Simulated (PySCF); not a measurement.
CH7BO3Si, singlet, geometry from GFN2-xTB.

The PySCF input:
```python
from pyscf import gto, scf, dft

mol = gto.M(
    atom='''
Si   -1.122472    0.750300    0.434086
C    -2.651828   -0.337288    0.713737
O     0.007479   -0.297033   -0.087395
B     1.311121   -0.291621   -0.421038
O     1.919964   -1.431578   -0.853088
O     2.038487    0.849149   -0.330380
H    -0.678130    1.385598    1.678550
H    -1.357438    1.756653   -0.606917
H    -2.965717   -0.839781   -0.197407
H    -2.475135   -1.103375    1.464196
H    -3.483171    0.270554    1.055611
H     1.348038   -2.196810   -0.892642
H     2.954092    0.740484   -0.588919
''',
    basis='pcseg-0',
    charge=0,
    spin=0,
    verbose=4,
    max_memory=1800,
)

mf = dft.RKS(mol)
mf.xc = 'r2scan'
mf = mf.density_fit(auxbasis='def2-universal-jkfit')
mf.kernel()
```

Question: What does this run give for the HOMO energy, total energy, HOMO-LUMO gap, dipole moment, Mulliken (on the basis functions themselves) charges in atom order, nuclear repulsion energy?

Answer: 
HOMO energy: -7.50 eV
total energy: -581.1528 Eh
HOMO-LUMO gap: 8.25 eV
dipole moment: 1.02 D
Mulliken (on the basis functions themselves) charges in atom order: Si1 1.15, C2 -1.20, O3 -0.91, B4 0.93, O5 -0.68, O6 -0.68, H7 -0.09, H8 -0.10, H9 0.26, H10 0.26, H11 0.25, H12 0.40, H13 0.40
nuclear repulsion energy: 295.2568 Eh

Question: Roughly what does it cost on one core?

Answer: very roughly 17 core-seconds.
